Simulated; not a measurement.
Input (B3LYP-D3(BJ)/def2-TZVP):

Input:
```yaml
crystal:
  periodic: [false, false, false]
  atoms:
    - {symbol: C, position_ang: [0.15024567, -2.00598998, -0.78992150]}
    - {symbol: C, position_ang: [-0.28262159, -0.68829860, -0.22072268]}
    - {symbol: O, position_ang: [0.97705143, -0.36598001, 0.86727077]}
    - {symbol: C, position_ang: [0.94820572, 0.89312312, 1.56299771]}
    - {symbol: O, position_ang: [-0.33267367, 0.29463803, -1.08505032]}
    - {symbol: C, position_ang: [-1.25825802, 1.37579029, -0.91266798]}
    - {symbol: H, position_ang: [0.44868769, -2.69555796, -0.00593131]}
    - {symbol: H, position_ang: [-0.69883566, -2.43922375, -1.31677123]}
    - {symbol: H, position_ang: [0.95383143, -1.87224208, -1.51020777]}
    - {symbol: H, position_ang: [-1.10189053, -0.75072841, 0.50575176]}
    - {symbol: H, position_ang: [0.03281731, 0.92864635, 2.15107752]}
    - {symbol: H, position_ang: [0.99388777, 1.73941738, 0.87748041]}
    - {symbol: H, position_ang: [1.80201965, 0.92075208, 2.23978663]}
    - {symbol: H, position_ang: [-1.74885726, 1.33958651, 0.05989057]}
    - {symbol: H, position_ang: [-2.00808757, 1.30167746, -1.70117421]}
    - {symbol: H, position_ang: [-0.71599295, 2.31278272, -1.03123004]}
    - {symbol: H, position_ang: [1.80327244, -0.42465846, 0.34817021]}
basis:
  gaussian:
    orbitals: def2-TZVP
hamiltonian:
  xc: b3lyp
  dispersion: d3bj
total_charge: 1
relax: {f_tol: 0.002, max_steps: 150}
```

Output:

```
WARN dft: RAYON_NUM_THREADS=12 ignored (pool sized by the plan → 12); use --threads N
Functional definition: B3LYP
integrals: 0.20 GiB planned
1506 factors; their error is unknown
0.34 GiB of the device are held for the grids
1.46 GiB of device memory are held for the factors and their scratch space
mean field: 1.46 GiB planned
mean field evaluation 1: about -8399.7534 eV, gradient 9.4e1 eV
mean field evaluation 2: about -8389.9785 eV, gradient 1.2e2 eV
mean field evaluation 4: about -8417.2093 eV, gradient 5.7e0 eV
mean field evaluation 8: about -8417.2726 eV, gradient 1.7e-1 eV
mean field evaluation 16: about -8417.2447 eV, gradient 3.7e-4 eV
mean field -8417.24473173 eV, -309.3280384777 hartree, gradient 4.5e-5 eV, S^2 0.000000; 0 other end points of the search recorded, 0 dependent functions left out
the calculation of the forces begins
reference -8417.24501577 eV, -309.3280489161 hartree; 25, 25 occupied and 227, 227 virtual orbitals, 1506 factors
relax step   1: F+E_penalty+E_count = -8417.77194784 eV  Δ(F+E_penalty+E_count) = +0.000e0 eV  max|allowed force component| = 8.293e-1 eV/Å  Δτ_max = 0.0000 Å  (29 SCF iters, accepted)
these checks for a lower state are left out or cut short: starts, cluster_reference, orbital_swaps, neighbouring_geometries, increment
integrals: 0.20 GiB planned
1506 factors; their error is unknown
0.34 GiB of the device are held for the grids
1.46 GiB of device memory are held for the factors and their scratch space
mean field: 1.46 GiB planned
mean field -8417.27811337 eV, -309.3292652301 hartree, gradient 1.4e-5 eV, S^2 0.000000; 0 other end points of the search recorded, 0 dependent functions left out
the calculation of the forces begins
reference -8417.27839766 eV, -309.3292756776 hartree; 25, 25 occupied and 227, 227 virtual orbitals, 1506 factors
relax step   2: F+E_penalty+E_count = -8417.80277971 eV  Δ(F+E_penalty+E_count) = -3.083e-2 eV  max|allowed force component| = 4.464e-1 eV/Å  Δτ_max = 0.0380 Å  (32 SCF iters, accepted)
these checks for a lower state are left out or cut short: starts, cluster_reference, orbital_swaps, neighbouring_geometries, increment
integrals: 0.19 GiB planned
1506 factors; their error is unknown
0.34 GiB of the device are held for the grids
1.46 GiB of device memory are held for the factors and their scratch space
mean field: 1.45 GiB planned
mean field evaluation 32: about -8417.3018 eV, gradient 1.2e-5 eV
mean field -8417.30183849 eV, -309.3301371124 hartree, gradient 1.2e-5 eV, S^2 0.000000; 0 other end points of the search recorded, 0 dependent functions left out
the calculation of the forces begins
reference -8417.30212336 eV, -309.3301475811 hartree; 25, 25 occupied and 227, 227 virtual orbitals, 1506 factors
relax step   3: F+E_penalty+E_count = -8417.82312767 eV  Δ(F+E_penalty+E_count) = -2.035e-2 eV  max|allowed force component| = 3.446e-1 eV/Å  Δτ_max = 0.0426 Å  (32 SCF iters, accepted)
these checks for a lower state are left out or cut short: starts, cluster_reference, orbital_swaps, neighbouring_geometries, increment
integrals: 0.19 GiB planned
1506 factors; their error is unknown
0.33 GiB of the device are held for the grids
1.45 GiB of device memory are held for the factors and their scratch space
mean field: 1.44 GiB planned
mean field -8417.32368811 eV, -309.3309400711 hartree, gradient 1.5e-5 eV, S^2 0.000000; 0 other end points of the search recorded, 0 dependent functions left out
the calculation of the forces begins
reference -8417.32397387 eV, -309.3309505728 hartree; 25, 25 occupied and 227, 227 virtual orbitals, 1506 factors
relax step   4: F+E_penalty+E_count = -8417.84426247 eV  Δ(F+E_penalty+E_count) = -2.113e-2 eV  max|allowed force component| = 2.998e-1 eV/Å  Δτ_max = 0.0616 Å  (32 SCF iters, accepted)
these checks for a lower state are left out or cut short: starts, cluster_reference, orbital_swaps, neighbouring_geometries, increment
integrals: 0.19 GiB planned
[...]
the calculation of the forces begins
reference -8417.44745817 eV, -309.3354885368 hartree; 25, 25 occupied and 227, 227 virtual orbitals, 1506 factors
relax step  42: F+E_penalty+E_count = -8417.94994188 eV  Δ(F+E_penalty+E_count) = -9.163e-5 eV  max|allowed force component| = 6.010e-3 eV/Å  Δτ_max = 0.0070 Å  (33 SCF iters, accepted)
these checks for a lower state are left out or cut short: starts, cluster_reference, orbital_swaps, neighbouring_geometries, increment
integrals: 0.19 GiB planned
1506 factors; their error is unknown
0.33 GiB of the device are held for the grids
1.44 GiB of device memory are held for the factors and their scratch space
mean field: 1.40 GiB planned
mean field -8417.44696763 eV, -309.3354705098 hartree, gradient 1.8e-5 eV, S^2 0.000000; 0 other end points of the search recorded, 0 dependent functions left out
the calculation of the forces begins
reference -8417.44725816 eV, -309.3354811865 hartree; 25, 25 occupied and 227, 227 virtual orbitals, 1506 factors
relax step  43: F+E_penalty+E_count = -8417.95004339 eV  Δ(F+E_penalty+E_count) = -1.015e-4 eV  max|allowed force component| = 9.041e-3 eV/Å  Δτ_max = 0.0205 Å  (32 SCF iters, accepted)
these checks for a lower state are left out or cut short: starts, cluster_reference, orbital_swaps, neighbouring_geometries, increment
integrals: 0.19 GiB planned
1506 factors; their error is unknown
0.33 GiB of the device are held for the grids
1.44 GiB of device memory are held for the factors and their scratch space
mean field: 1.40 GiB planned
mean field evaluation 320: about -8417.4467 eV, gradient 1.8e-5 eV
mean field -8417.44669158 eV, -309.3354603654 hartree, gradient 1.8e-5 eV, S^2 0.000000; 0 other end points of the search recorded, 0 dependent functions left out
the calculation of the forces begins
reference -8417.44698213 eV, -309.3354710428 hartree; 25, 25 occupied and 227, 227 virtual orbitals, 1506 factors
relax step  44: F+E_penalty+E_count = -8417.95010820 eV  Δ(F+E_penalty+E_count) = -6.482e-5 eV  max|allowed force component| = 1.445e-2 eV/Å  Δτ_max = 0.0236 Å  (32 SCF iters, accepted)
these checks for a lower state are left out or cut short: starts, cluster_reference, orbital_swaps, neighbouring_geometries, increment
integrals: 0.19 GiB planned
1506 factors; their error is unknown
0.33 GiB of the device are held for the grids
1.44 GiB of device memory are held for the factors and their scratch space
mean field: 1.40 GiB planned
mean field -8417.44665937 eV, -309.3354591818 hartree, gradient 1.8e-5 eV, S^2 0.000000; 0 other end points of the search recorded, 0 dependent functions left out
the calculation of the forces begins
reference -8417.44694998 eV, -309.3354698615 hartree; 25, 25 occupied and 227, 227 virtual orbitals, 1506 factors
relax step  45: F+E_penalty+E_count = -8417.95014766 eV  Δ(F+E_penalty+E_count) = -3.945e-5 eV  max|allowed force component| = 1.539e-2 eV/Å  Δτ_max = 0.0158 Å  (33 SCF iters, accepted)
these checks for a lower state are left out or cut short: starts, cluster_reference, orbital_swaps, neighbouring_geometries, increment
integrals: 0.19 GiB planned
1506 factors; their error is unknown
0.33 GiB of the device are held for the grids
1.44 GiB of device memory are held for the factors and their scratch space
mean field: 1.40 GiB planned
mean field -8417.44660248 eV, -309.3354570910 hartree, gradient 1.8e-5 eV, S^2 0.000000; 0 other end points of the search recorded, 0 dependent functions left out
the calculation of the forces begins
reference -8417.44689323 eV, -309.3354677759 hartree; 25, 25 occupied and 227, 227 virtual orbitals, 1506 factors
relax step  46: F+E_penalty+E_count = -8417.95018623 eV  Δ(F+E_penalty+E_count) = -3.857e-5 eV  max|allowed force component| = 8.413e-3 eV/Å  Δτ_max = 0.0242 Å  (32 SCF iters, accepted)
these checks for a lower state are left out or cut short: starts, cluster_reference, orbital_swaps, neighbouring_geometries, increment
integrals: 0.19 GiB planned
1506 factors; their error is unknown
0.33 GiB of the device are held for the grids
1.44 GiB of device memory are held for the factors and their scratch space
mean field: 1.40 GiB planned
mean field -8417.44680058 eV, -309.3354643709 hartree, gradient 1.8e-5 eV, S^2 0.000000; 0 other end points of the search recorded, 0 dependent functions left out
the calculation of the forces begins
reference -8417.44709146 eV, -309.3354750605 hartree; 25, 25 occupied and 227, 227 virtual orbitals, 1506 factors
relax step  47: F+E_penalty+E_count = -8417.95019720 eV  Δ(F+E_penalty+E_count) = -1.097e-5 eV  max|allowed force component| = 9.865e-3 eV/Å  Δτ_max = 0.0109 Å  (32 SCF iters, accepted)
these checks for a lower state are left out or cut short: starts, cluster_reference, orbital_swaps, neighbouring_geometries, increment
integrals: 0.19 GiB planned
1506 factors; their error is unknown
0.33 GiB of the device are held for the grids
1.44 GiB of device memory are held for the factors and their scratch space
mean field: 1.40 GiB planned
mean field -8417.44680828 eV, -309.3354646540 hartree, gradient 1.8e-5 eV, S^2 0.000000; 0 other end points of the search recorded, 0 dependent functions left out
the calculation of the forces begins
reference -8417.44709918 eV, -309.3354753443 hartree; 25, 25 occupied and 227, 227 virtual orbitals, 1506 factors
relax step  48: F+E_penalty+E_count = -8417.95020904 eV  Δ(F+E_penalty+E_count) = -1.184e-5 eV  max|allowed force component| = 4.387e-3 eV/Å  Δτ_max = 0.0030 Å  (33 SCF iters, accepted)
these checks for a lower state are left out or cut short: starts, cluster_reference, orbital_swaps, neighbouring_geometries, increment
integrals: 0.19 GiB planned
1506 factors; their error is unknown
0.33 GiB of the device are held for the grids
1.44 GiB of device memory are held for the factors and their scratch space
mean field: 1.40 GiB planned
mean field evaluation 352: about -8417.4463 eV, gradient 6.2e-1 eV
mean field -8417.44683932 eV, -309.3354657947 hartree, gradient 1.8e-5 eV, S^2 0.000000; 0 other end points of the search recorded, 0 dependent functions left out
the calculation of the forces begins
reference -8417.44713022 eV, -309.3354764851 hartree; 25, 25 occupied and 227, 227 virtual orbitals, 1506 factors
relax step  49: F+E_penalty+E_count = -8417.95021145 eV  Δ(F+E_penalty+E_count) = -2.404e-6 eV  max|allowed force component| = 2.939e-3 eV/Å  Δτ_max = 0.0015 Å  (33 SCF iters, accepted)
these checks for a lower state are left out or cut short: starts, cluster_reference, orbital_swaps, neighbouring_geometries, increment
integrals: 0.19 GiB planned
1506 factors; their error is unknown
0.33 GiB of the device are held for the grids
1.44 GiB of device memory are held for the factors and their scratch space
mean field: 1.40 GiB planned
mean field -8417.44686264 eV, -309.3354666516 hartree, gradient 1.8e-5 eV, S^2 0.000000; 0 other end points of the search recorded, 0 dependent functions left out
the calculation of the forces begins
reference -8417.44715355 eV, -309.3354773425 hartree; 25, 25 occupied and 227, 227 virtual orbitals, 1506 factors
relax step  50: F+E_penalty+E_count = -8417.95021201 eV  Δ(F+E_penalty+E_count) = -5.583e-7 eV  max|allowed force component| = 1.957e-3 eV/Å  Δτ_max = 0.0008 Å  (33 SCF iters, accepted)
integrals: 0.19 GiB planned
1506 factors; their error is unknown
0.33 GiB of the device are held for the grids
1.44 GiB of device memory are held for the factors and their scratch space
mean field: 1.40 GiB planned
mean field evaluation 384: about -8417.4469 eV, gradient 1.4e-3 eV
mean field -8417.44686264 eV, -309.3354666516 hartree, gradient 1.8e-5 eV, S^2 0.000000; 1 other end points of the search recorded, 0 dependent functions left out
the calculation of the forces begins
reference -8417.44715355 eV, -309.3354773425 hartree; 25, 25 occupied and 227, 227 virtual orbitals, 1506 factors
Total energy: -8417.95050292 eV, -309.3539750906 hartree
Atom 0 at     0.161757    -1.873474    -0.480546 Å, force    -0.000641     0.000318     0.000348 eV/Å
Atom 1 at    -0.532399    -0.580220    -0.394054 Å, force     0.000333    -0.000294    -0.000780 eV/Å
Atom 2 at     0.943025     0.651889     0.518233 Å, force    -0.001957    -0.000306     0.001265 eV/Å
Atom 3 at     1.271110     0.501607     1.918384 Å, force    -0.000401     0.000075    -0.000884 eV/Å
Atom 4 at    -0.733399     0.068709    -1.463804 Å, force     0.000283     0.000133     0.000571 eV/Å
Atom 5 at    -1.538243     1.290855    -1.448387 Å, force    -0.000367     0.000094    -0.000016 eV/Å
Atom 6 at     0.620670    -2.137227     0.469537 Å, force     0.000166    -0.000090     0.000057 eV/Å
Atom 7 at    -0.605476    -2.629409    -0.693013 Å, force    -0.000027    -0.000024    -0.000140 eV/Å
Atom 8 at     0.885830    -1.887491    -1.292807 Å, force     0.000256    -0.000047    -0.000148 eV/Å
Atom 9 at    -1.131606    -0.333353     0.479289 Å, force    -0.000378     0.000030     0.000037 eV/Å
Atom 10 at     0.330624     0.509902     2.463818 Å, force    -0.000295     0.000311     0.000189 eV/Å
Atom 11 at     1.878029     1.346025     2.241862 Å, force     0.000385     0.000326     0.000471 eV/Å
Atom 12 at     1.800713    -0.433939     2.100708 Å, force     0.000537    -0.000544     0.000055 eV/Å
Atom 13 at    -2.156940     1.313633    -0.553669 Å, force     0.000359     0.000097     0.000023 eV/Å
Atom 14 at    -2.141422     1.257742    -2.349552 Å, force    -0.000021    -0.000093     0.000087 eV/Å
Atom 15 at    -0.845265     2.126919    -1.472040 Å, force    -0.000135    -0.000231    -0.000188 eV/Å
Atom 16 at     1.755795     0.671565    -0.005210 Å, force     0.001903     0.000244    -0.000946 eV/Å
Dipole moment:    -0.048421    -0.071459     0.096647 e Å
```
